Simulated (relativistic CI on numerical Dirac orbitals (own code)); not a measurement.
# Line list: Electric-dipole lines, Bh¹⁰¹⁺

Computed by Dirac-Coulomb-Breit CI, orbitals from a KLI potential per configuration, QED by a radiative potential, unscaled Slater integrals (own radial code, finite nucleus).

Configurations in the expansion (outside the closed core 1s2): 2s2 2p2, 2s 2p3, 2p4, 2s2 2p 3s, 2s2 2p 3p, 2s2 2p 3d, 2p3 3s, 2p3 3p, 2s 2p2 3s, 2p3 3d, 2s 2p2 3p, 2s2 2p 4s, 2s 2p2 3d, 2s2 2p 4p, 2s2 2p 4d, 2s2 3s2. Levels of other configurations are missing.

```
λ vac (Å)              Lower                  Upper   A (s⁻¹)  E lower (eV)  E upper (eV)
   0.4178   2s2 2p2 1D_2 [3]   2s2 2p 3d 3F°_3 [80]  7.91e+15        8719.6       38398.3
   0.4197   2s 2p3 3P°_2 [4]    2s 2p2 3d 3D_2 [97]  8.52e+15        9267.5       38807.1
   0.4198   2s2 2p2 3P_0 [1]   2s2 2p 3d 3D°_1 [31]  1.04e+16           0.0       29533.6
   0.4198   2s 2p3 1P°_1 [5]   2s 2p2 3d 3F_2 [110]  1.01e+16        9422.0       38954.7
   0.4199   2s 2p3 3P°_2 [4]    2s 2p2 3d 3D_3 [96]  8.54e+15        9267.5       38795.1
   0.5785   2s2 2p2 3P_2 [6]  2s2 2p 3d 3D°_3 [112]  1.15e+16       17531.4       38964.0
   0.5791   2s2 2p2 3P_2 [6]  2s2 2p 3d 1D°_2 [109]  5.05e+15       17531.4       38942.8
   0.5803   2s 2p3 3D°_3 [9]   2s 2p2 3d 3D_3 [123]  4.11e+15       17992.3       39356.9
   0.5803   2s2 2p2 3P_1 [2]   2s2 2p 3d 3P°_2 [37]  6.32e+15        8708.2       30072.7
   0.5803   2s 2p3 5S°_2 [8]   2s 2p2 3d 3F_3 [118]  8.21e+15       17952.4       39316.4
   0.5804   2s 2p3 5S°_2 [8]   2s 2p2 3d 3P_2 [117]  4.73e+15       17952.4       39314.7
   0.5804   2s 2p3 3D°_3 [9]   2s 2p2 3d 3F_4 [121]  8.99e+15       17992.3       39353.9
   0.5807   2s2 2p2 1D_2 [3]   2s2 2p 3d 3F°_3 [36]  7.06e+15        8719.6       30072.2
   0.5812  2s 2p3 3S°_1 [12]   2s 2p2 3d 3P_2 [137]  8.88e+15       18170.7       39502.4
   0.5813  2s 2p3 1D°_2 [11]   2s 2p2 3d 1F_3 [135]  9.72e+15       18169.3       39497.9
   0.5814   2s 2p3 3P°_2 [4]    2s 2p2 3d 3D_3 [38]  7.08e+15        9267.5       30593.7
   0.5827      2p4 3P_2 [14]     2p3 3d 3D°_3 [141]  1.14e+16       18761.2       40038.4
   0.5850   2s 2p3 1P°_1 [5]    2s 2p2 3d 3D_2 [39]  6.36e+15        9422.0       30617.6
   1.3103   2s2 2p2 3P_1 [2]      2s 2p3 3S°_1 [12]  9.74e+14        8708.2       18170.7
   1.3120   2s2 2p2 1D_2 [3]      2s 2p3 1D°_2 [11]  9.83e+14        8719.6       18169.3
```

Terms are leading LS components. Brackets give the number of a level in order of energy, since labels repeat. The list gives strong lines, with weight on those to low levels, without lines whose two gauges differ by over a factor of 2.5, among the lowest 182 of 263 levels, so that lines to higher ones, which can be the strongest, are missing. Levels whose partners in the same complex of configurations lie outside the list can be far off, and so can their lines. Rates are taken at the computed energies, electric ones in the length gauge.

At this charge energies of transitions that change n are usually good to better than 1 %, and those within a shell (Δn = 0) to a few per cent.

LS names give the leading component of a level, which can be under half, so a name can repeat, a term be missing and a line seem to break the LS rules.

Cost: the run behind this took 0.81 s on one thread (processor not recorded).
